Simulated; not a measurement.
Relaxation of CH8FN3SSi (15 atoms, charge 0, multiplicity 1), to a largest force component of 0.02 eV/Å in at most 50 steps.

The calculation used RKS PBE0-D4/STO-3G.

```xyz
15
Properties=species:S:1:pos:R:3
N -2.495 -0.543 0.833
Si -1.195 0.468 1.083
N -0.161 -0.252 -0.008
C 1.168 0.345 -0.420
N 1.895 -0.775 -0.867
F 1.754 0.885 0.630
S 0.963 1.506 -1.745
H -2.742 -0.416 -0.171
H -2.296 -1.452 1.024
H -0.707 0.264 2.481
H -1.513 1.851 0.702
H 0.151 -1.150 0.390
H 2.287 -1.100 -0.024
H 2.632 -0.335 -1.355
H 0.238 0.653 -2.523
```

Task: Where does it end, and by what steps?

Result: It converged. Limits of this set-up: minimal basis. After 26 steps the energy has fallen by 2.196 eV; S7 moved furthest, 1.36 Å.

```
step  energy less start (eV)  largest force component (eV/Å)  accepted
   0                  0.0000                           5.547       yes
   1                 -1.6916                           1.864       yes
   2                 -1.9686                           0.486       yes
   3                 -2.0058                           0.207       yes
   4                 -2.0170                           0.187       yes
   5                 -2.0234                           0.089       yes
   6                 -2.0256                           0.128       yes
   7                 -2.0297                           0.107       yes
   8                 -2.0314                           0.058       yes
   9                 -2.0330                           0.062       yes
  10                 -2.0342                           0.069       yes
  11                 -2.0358                           0.110       yes
  12                 -2.0375                           0.167       yes
  13                 -2.0399                           0.214       yes
  14                 -2.0420                           0.374       yes
  15                 -2.0469                           0.366       yes
  16                 -2.0738                           0.222       yes
  17                 -2.0894                           0.382       yes
  18                 -2.1137                           0.493       yes
  19                 -2.1411                           0.556       yes
  20                 -2.1733                           0.333       yes
  21                 -2.1831                           0.355       yes
  22                 -2.1923                           0.136       yes
  23                 -2.1946                           0.078       yes
  24                 -2.1958                           0.030       yes
  25                 -2.1963                           0.020       yes
  26                 -2.1964                           0.016       yes
```

```xyz
15
Properties=species:S:1:pos:R:3
N -2.487 0.137 0.390
Si -1.081 0.185 1.463
N 0.428 -0.410 0.747
C 1.007 0.327 -0.391
N 2.107 -0.551 -0.944
F 1.470 1.561 0.076
S -0.145 0.717 -1.834
H -2.165 0.508 -0.543
H -2.732 -0.862 0.185
H -1.345 -0.642 2.616
H -0.833 1.562 1.813
H 0.439 -1.424 0.505
H 2.786 -0.658 -0.142
H 2.632 0.059 -1.628
H -0.105 -0.560 -2.284
```

Time of the run: 2.5 min on 1 thread of Arm Neoverse V1 (shared host), peak memory 0.19 GiB.
